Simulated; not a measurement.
Species: Pa28+. Configuration: [Kr] 4d10 4f14 5s2 5p1.

Method: Dirac Kohn-Sham, PBE, spin-unpolarised, spherical densities, point nucleus; open shells are shared between the two j in proportion to 2j + 1; computed with a radial shooting solver on a logarithmic mesh with Libxc functionals.

Energy parts (hartree):
part                       energy
total                 -26965.9962
kinetic                32958.7267
electron-nucleus      -67722.1694
Hartree                 8237.2883
exchange-correlation    -439.8419

Orbitals (lengths in bohr, moments of r in powers of bohr; <r^-3> diverges for s and p1/2):
1s1/2: occ. 2; eigenvalue (hartree) -4173.881; <r^4> 2.070e-07; <1/r> 120.7; <r^2> 0.0002695
2s1/2: occ. 2; eigenvalue (hartree) -799.1999; <r^4> 0.00002823; <1/r> 30.42; <r^2> 0.003977
2p1/2: occ. 2; eigenvalue (hartree) -771.3039; <r^4> 0.00001622; <1/r> 30.31; <r^2> 0.002749
2p3/2: occ. 4; eigenvalue (hartree) -637.8858; <r^4> 0.00003010; <1/r> 22.51; <r^-3> 33980; <r^2> 0.003914
3s1/2: occ. 2; eigenvalue (hartree) -221.3687; <r^4> 0.001001; <1/r> 11.09; <r^2> 0.02568
3p1/2: occ. 2; eigenvalue (hartree) -208.7484; <r^4> 0.0008512; <1/r> 10.98; <r^2> 0.02310
3p3/2: occ. 4; eigenvalue (hartree) -178.0085; <r^4> 0.001335; <1/r> 8.919; <r^-3> 8415; <r^2> 0.02921
3d3/2: occ. 4; eigenvalue (hartree) -158.0662; <r^4> 0.0008453; <1/r> 8.824; <r^-3> 1498; <r^2> 0.02192
3d5/2: occ. 6; eigenvalue (hartree) -151.7820; <r^4> 0.0009621; <1/r> 8.403; <r^-3> 1160; <r^2> 0.02355
4s1/2: occ. 2; eigenvalue (hartree) -75.69119; <r^4> 0.01989; <1/r> 4.779; <r^2> 0.1180
4p1/2: occ. 2; eigenvalue (hartree) -70.01334; <r^4> 0.02020; <1/r> 4.668; <r^2> 0.1177
4p3/2: occ. 4; eigenvalue (hartree) -61.89769; <r^4> 0.02998; <1/r> 3.966; <r^-3> 2254; <r^2> 0.1440
4d3/2: occ. 4; eigenvalue (hartree) -52.85113; <r^4> 0.03079; <1/r> 3.796; <r^-3> 378.0; <r^2> 0.1422
4d5/2: occ. 6; eigenvalue (hartree) -51.33073; <r^4> 0.03424; <1/r> 3.652; <r^-3> 285.8; <r^2> 0.1503
4f5/2: occ. 6; eigenvalue (hartree) -39.45838; <r^4> 0.03331; <1/r> 3.407; <r^-3> 71.52; <r^2> 0.1396
4f7/2: occ. 8; eigenvalue (hartree) -39.05337; <r^4> 0.03493; <1/r> 3.354; <r^-3> 67.17; <r^2> 0.1432
5s1/2: occ. 2; eigenvalue (hartree) -35.05348; <r^4> 0.2642; <1/r> 2.313; <r^2> 0.4413
5p1/2: occ. 0.333333; eigenvalue (hartree) -32.66728; <r^4> 0.2936; <1/r> 2.232; <r^2> 0.4633
5p3/2: occ. 0.666667; eigenvalue (hartree) -30.18500; <r^4> 0.3973; <1/r> 1.995; <r^-3> 711.7; <r^2> 0.5406

The highest occupied level is 5p3/2 at -821.38 eV. The density falls to 0.001 e/bohr^3 at r = 1.42 bohr.

Timing: the run behind this took 0.15 s (wall time) on one thread (processor not recorded).
